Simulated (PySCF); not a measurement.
Molfile (atoms numbered from 1):
```
C6H11NO2
     RDKit          3D

 20 20  0  0  0  0  0  0  0  0999 V2000
   -2.2547    0.2536   -1.1288 C   0  0  0  0  0  0  0  0  0  0  0  0
   -1.5906   -0.3486   -0.0594 O   0  0  0  0  0  0  0  0  0  0  0  0
   -0.2335   -0.5730   -0.2933 C   0  0  2  0  0  0  0  0  0  0  0  0
    0.3710   -1.3734    0.8353 C   0  0  0  0  0  0  0  0  0  0  0  0
    1.5168   -1.0075    1.2351 N   0  0  0  0  0  0  0  0  0  0  0  0
    1.9388    0.1344    0.4092 C   0  0  1  0  0  0  0  0  0  0  0  0
    2.8312   -0.2864   -0.5776 O   0  0  0  0  0  0  0  0  0  0  0  0
    4.0579   -0.7475   -0.0820 C   0  0  0  0  0  0  0  0  0  0  0  0
    0.6740    0.6590   -0.2703 C   0  0  0  0  0  0  0  0  0  0  0  0
   -2.1767   -0.3522   -2.0534 H   0  0  0  0  0  0  0  0  0  0  0  0
   -1.8652    1.2653   -1.3512 H   0  0  0  0  0  0  0  0  0  0  0  0
   -3.3153    0.3437   -0.8567 H   0  0  0  0  0  0  0  0  0  0  0  0
   -0.0987   -1.1450   -1.2381 H   0  0  0  0  0  0  0  0  0  0  0  0
   -0.1499   -2.2385    1.2683 H   0  0  0  0  0  0  0  0  0  0  0  0
    2.4303    0.8814    1.0636 H   0  0  0  0  0  0  0  0  0  0  0  0
    4.6857   -1.0039   -0.9463 H   0  0  0  0  0  0  0  0  0  0  0  0
    3.9359   -1.6378    0.5574 H   0  0  0  0  0  0  0  0  0  0  0  0
    4.5731    0.0334    0.5107 H   0  0  0  0  0  0  0  0  0  0  0  0
    0.1925    1.4163    0.3670 H   0  0  0  0  0  0  0  0  0  0  0  0
    0.9033    1.0966   -1.2501 H   0  0  0  0  0  0  0  0  0  0  0  0
  1  2  1  0
  2  3  1  0
  3  4  1  0
  4  5  2  0
  5  6  1  0
  6  7  1  0
  7  8  1  0
  6  9  1  0
  9  3  1  0
  1 10  1  0
  1 11  1  0
  1 12  1  0
  3 13  1  6
  4 14  1  0
  6 15  1  1
  8 16  1  0
  8 17  1  0
  8 18  1  0
  9 19  1  0
  9 20  1  0
M  END
```

Geometry: PBE0-D3(BJ)/def2-SVP; GIAO shifts from PySCF, gas phase, non-relativistic, averaged over equivalent atoms.

At PBE0/pcSseg-1 (208 basis functions, 73 s wall time on 1 thread of an AMD EPYC 7R43 64-Core, shared host):
| atoms | δ (ppm) |
| --- | --- |
| C4 | 181.6 |
| C6 | 103.3 |
| C3 | 88.1 |
| C1 | 58.0 |
| C8 | 56.8 |
| C9 | 39.6 |
| O7 | 69.7 |
| O2 | 33.9 |
| N5 | 391.0 |
| H14 | 7.72 |
| H15 | 5.26 |
| H13 | 4.27 |
| H16/H17/H18 | 3.41 |
| H10/H11/H12 | 3.24 |
| H20 | 2.05 |
| H19 | 1.32 |

Chemical shifts δ = σref − σ; TMS for ¹³C (184.41 ppm) and ¹H (31.27 ppm); H2O for ¹⁷O (334.56 ppm); ¹⁵N (265.67 ppm) vs NH3, all at this level.

Estimate the result of repeating the calculation with KT2/pcSseg-1.

Results:


| atoms | δ at KT2/pcSseg-1 | change |
| --- | --- | --- |
| C4 | 168.3 | -13.3 |
| C6 | 104.6 | +1.3 |
| C3 | 89.6 | +1.5 |
| C1 | 59.3 | +1.3 |
| C8 | 57.8 | +1.0 |
| C9 | 39.0 | -0.6 |
| O7 | 84.0 | +14.3 |
| O2 | 45.8 | +11.9 |
| N5 | 366.2 | -24.8 |
| H14 | 7.51 | -0.21 |
| H15 | 5.41 | +0.15 |
| H13 | 4.47 | +0.20 |
| H16/H17/H18 | 3.50 | +0.09 |
| H10/H11/H12 | 3.33 | +0.09 |
| H20 | 2.05 | +0.00 |
| H19 | 1.25 | -0.07 |

δ = σ(ref) − σ, references computed at the same level: ¹³C (σref 183.22), ¹H (σref 31.18) against TMS; ¹⁷O (σref 330.66) vs H2O; ¹⁵N (σref 264.30) vs NH3.

The largest change is at N5 (imine nitrogen). Cost: 208 basis functions, 120 s wall time on 1 thread of an AMD EPYC 7R43 64-Core, shared host. The order of the carbon signals is the same at both levels.

Experimental scales use liquid or dissolved standards, which lie at an offset from isolated NH3 (liquid NH3: subtract about 20 ppm) and H2O (liquid H2O: subtract about 36 ppm). Unscaled 15N shifts of sp2 nitrogen come out 20 to 40 ppm too high even then.
